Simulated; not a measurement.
An input meant for ScO₃ (charge 0, doublet; scaled by 1.25).

```yaml
crystal:
  periodic: [false, false, false]
  atoms:
    - {symbol: Sc, position_ang: [0.248296, -0.793202, 0.715934]}
    - {symbol: O, position_ang: [-1.554301, 0.743588, -0.389487]}
    - {symbol: O, position_ang: [1.665651, -1.656887, -0.575021]}
    - {symbol: O, position_ang: [-0.359645, 1.706500, 0.248575]}
basis:
  gaussian: {orbitals: ANO-RCC-VTZP}
magnetization: {spin_polarized: true, initial_magnetization: 5}
hamiltonian: {xc: {name: HF}, pseudopotentials: {relativity: scalar}}
correlation: {method: rpa}
```

```sh
$ dft run in.yaml --threads 4 --pin off --events-out ev --progress --plain --max-ram 3916MiB
```

Shortened log:

```
Functional definition: HF
997 factors; integrals over basis functions are off by at most 5.3e-4 eV
mean field evaluation 1: about -26877.7276 eV, gradient 2.6e1 eV
mean field evaluation 2: about -26877.9161 eV, gradient 2.6e1 eV
mean field evaluation 4: about -26882.5031 eV, gradient 4.1e0 eV
mean field evaluation 8: about -26882.9304 eV, gradient 7.7e-1 eV
mean field evaluation 16: about -26882.9988 eV, gradient 2.0e-1 eV
mean field evaluation 32: about -26884.2455 eV, gradient 2.5e-1 eV
mean field evaluation 64: about -26884.2306 eV, gradient 2.0e0 eV
mean field evaluation 96: about -26883.8609 eV, gradient 5.4e0 eV
mean field evaluation 128: about -26884.1981 eV, gradient 2.9e-1 eV
mean field evaluation 160: about -26884.1915 eV, gradient 4.0e-1 eV
mean field evaluation 192: about -26877.7065 eV, gradient 2.6e1 eV
mean field evaluation 224: about -26883.6149 eV, gradient 9.5e-1 eV
mean field evaluation 256: about -26884.2322 eV, gradient 3.7e-2 eV
mean field evaluation 288: about -26884.2312 eV, gradient 1.1e-1 eV
mean field evaluation 320: about -26884.2444 eV, gradient 3.2e-1 eV
mean field evaluation 352: about -26884.1197 eV, gradient 2.3e0 eV
mean field evaluation 384: about -26884.1918 eV, gradient 2.3e-1 eV
mean field evaluation 416: about -26883.0002 eV, gradient 1.1e-1 eV
mean field evaluation 448: about -26884.1024 eV, gradient 1.9e0 eV
mean field -26884.24602010 eV, -987.9778184422 hartree, gradient 2.6e-6 eV, S^2 8.826381; 23 other end points of the search recorded, 0 dependent functions left out
8 core orbitals not correlated: weight in the atoms' cores, before any rotation towards them, 1.000 or more for the frozen orbitals, at most 0.000 for the correlated occupied ones
reference -26884.24602010 eV, -987.9778184422 hartree; 17, 12 occupied and 124, 129 virtual orbitals, 997 factors
Total energy: -26913.19143295 eV, -989.0415427447 hartree
Relativity: scalar
```

(1) What is wrong with this run?

## Answers

(1) The spin is set far too high (5 unpaired electrons typed, 1 in the doublet as meant). The run converged. The result belongs to that input, not to the species as meant.

Timing: the run behind this (4 atoms in its input) needed 54 s (wall time) on 4 threads of Arm Neoverse V1. The host was shared, and the program was a development build.
